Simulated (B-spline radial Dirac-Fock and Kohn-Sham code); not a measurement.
## Pu 5d5/2: cross section and angular parameters

System: the Pu atom, configuration [Rn] 5f6 7s2; threshold 102.0 eV (tabulated edge). Level of theory: Dirac-Hartree-Slater photoionisation with a Latter tail; cross sections with all multipoles, angular parameters from the dipole term and its interference with E2; a B-spline atomic structure program.

Input of the calculation (task.json; shells as n, l, electrons):

```json
{"items": [{
  "Z": 94,
  "q": 0,
  "cfg": [[1, 0, 2], [2, 0, 2], [2, 1, 6], [3, 0, 2], [3, 1, 6], [3, 2, 10], [4, 0, 2], [4, 1, 6], [4, 2, 10], [4, 3, 14], [5, 0, 2], [5, 1, 6], [5, 2, 10], [5, 3, 6], [6, 0, 2], [6, 1, 6], [7, 0, 2]],
  "A": 244,
  "rrms": 5.8948,
  "do": "xps",
  "hv": [60.1, 84.0, 100, 103.0, 104.0, 106.0, 200, 504.0, 575.0, 600, 662.0, 800, 807.0, 1000, 1080.0, 1180.0, 2370.0, 2910.0, 3060.0, 3380.0, 3420.0, 3830.0, 4670.0, 6000, 7050.0, 7290.0, 9780.0, 10600.0, 12000, 15000],
  "edges": {"K": 121791.0, "L1": 23104.0, "L2": 22266.0, "L3": 18057.0, "M1": 5933.0, "M2": 5547.0, "M3": 4563.0, "M4": 3970.0, "M5": 3775.0, "N1": 1559.0, "N2": 1380.0, "N3": 1123.0, "N4": 846.0, "N5": 798.0, "N6": 436.0, "N7": 424.0, "O1": 350.0, "O2": 283.0, "O3": 213.0, "O4": 113.0, "O5": 102.0}
}]}
```

Command: `python xray2_run.py task.json out`

For linearly polarised light dσ/dΩ = σ/(4π) [1 + β P₂(cos θ) + (δ + γ cos²θ) sin θ cos φ], with θ from the polarisation vector and φ the angle between the beam and the projection of the electron momentum on the plane normal to the polarisation.

| hν (eV) | σ (kb) | β | γ | δ |
| --- | --- | --- | --- | --- |
| 200 | 315 | 1.550 | 0.078 | 0.006 |
| 504 | 150 | 0.185 | 0.088 | 0.073 |
| 575 | 143 | 0.412 | 0.175 | 0.063 |
| 600 | 140 | 0.478 | 0.197 | 0.058 |
| 662 | 132 | 0.618 | 0.234 | 0.048 |
| 800 | 114 | 0.840 | 0.253 | 0.029 |
| 807 | 113 | 0.849 | 0.252 | 0.028 |
| 1000 | 89.4 | 1.039 | 0.202 | 0.012 |
| 1080 | 81.2 | 1.094 | 0.174 | 0.009 |
| 1180 | 72.1 | 1.150 | 0.138 | 0.005 |
| 2370 | 22.4 | 1.394 | -0.044 | 0.009 |
| 2910 | 14.8 | 1.414 | -0.006 | 0.016 |
| 3060 | 13.3 | 1.416 | 0.012 | 0.019 |
| 3380 | 10.7 | 1.417 | 0.056 | 0.023 |
| 3420 | 10.4 | 1.417 | 0.062 | 0.024 |
| 3830 | 8.09 | 1.414 | 0.128 | 0.030 |
| 4670 | 5.06 | 1.397 | 0.280 | 0.043 |
| 6000 | 2.69 | 1.359 | 0.530 | 0.063 |
| 7050 | 1.76 | 1.325 | 0.720 | 0.079 |
| 7290 | 1.60 | 1.317 | 0.762 | 0.083 |
| 9780 | 0.699 | 1.238 | 1.156 | 0.123 |
| 10600 | ? | ? | ? | ? |
| 12000 | 0.380 | 1.173 | 1.449 | 0.159 |
| 15000 | 0.190 | 1.094 | 1.778 | 0.207 |

Question: Give the values at 10600 eV.

Answer: σ = 0.551 kb, β = 1.213, γ = 1.270, δ = 0.136.
